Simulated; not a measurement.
Input:

Input:
```yaml
crystal:
  periodic: [false, false, false]
  atoms:
    - {symbol: Ba, position_ang: [-0.01060137, 0.50276458, 0.12137069]}
    - {symbol: Cl, position_ang: [1.80171731, -0.38564381, -1.87680956]}
    - {symbol: Cl, position_ang: [-1.76679514, -1.27052188, 1.47700023]}
basis:
  gaussian:
    orbitals: def2-TZVPD
hamiltonian:
  xc: {name: PBE0}
total_charge: -1
magnetization: {spin_polarized: true, initial_magnetization: 1}
output: {forces: true}
```

Problem. Predict the final energy.

Solution. -945.83434 Eh (PBE0/def2-TZVPD). The basis has 132 functions.
